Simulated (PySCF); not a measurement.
**A series of derivatives of FC1CCC(F)C1**

Parent skeleton `[F:1][CH:2]1[CH2:3][CH2:4][CH:5]([F:6])[CH2:7]1`; one hydrogen on atom 2 is replaced by X. Hydrogens on one atom are averaged.

PySCF 2.14.0 with density-fitted response routines calculation with PBE0/pcSseg-1 with gauge-including orbitals and GFN2-xTB structure; fast rotation and ring inversion assumed for equivalent nuclei, single conformer, no solvent model, non-relativistic Hamiltonian.

References, each an isolated molecule treated in the same way: 19F (170.95 ppm) vs CFCl3; TMS for 13C (186.93 ppm) and 1H (31.72 ppm).

Known members:
```csv
X,F1,C2,C3,C4,C5,F6,C7,H(C3),H(C4)
OC2H5,-130.8,129.8,40.6,35.1,97.3,-194.7,47.6,2.22,2.03
ethynyl,-170.3,97.3,42.2,36.4,96.7,-190.8,53.2,2.43,2.07
```

Four more derivatives gave (δ, ppm):
| compound | F1 | C2 | C3 | C4 | C5 | F6 | C7 | H(C3) | H(C4) |
| --- | --- | --- | --- | --- | --- | --- | --- | --- | --- |
| 1 | -107.1 | 139.0 | 38.5 | 35.6 | 96.4 | -198.0 | 49.9 | 2.37 | 2.04 |
| 2 | -192.5 | 106.4 | 38.9 | 36.1 | 98.1 | -205.1 | 48.8 | 1.69 | 2.28 |
| 3 | -195.1 | 104.5 | 40.1 | 36.6 | 97.2 | -191.2 | 51.0 | 2.25 | 1.97 |
| 4 | -181.2 | 106.5 | 37.3 | 37.1 | 97.5 | -198.7 | 43.0 | 2.35 | 1.97 |

**Question.** Their substituents are CHF2, F, cPr, iPr. Which is which?

**Answer.** 1: X = F (F[C@@H]1CCC(F)(F)C1); 2: X = iPr (CC(C)[C@@]1(F)CC[C@H](F)C1); 3: X = cPr (F[C@@H]1CC[C@@](F)(C2CC2)C1); 4: X = CHF2 (FC(F)[C@@]1(F)CC[C@H](F)C1).

Unscaled 19F shifts against computed CFCl3 carry errors that often reach 10 to 50 ppm.

Timing: 6 timed runs behind this (PBE0/pcSseg-1 NMR shielding; inputs of 15 to 24 atoms) took 35 s to 1.8 min of wall time each (median 50 s), on one thread of Arm Neoverse N1 or Arm Neoverse V1. The hosts were shared, so the times are rough.
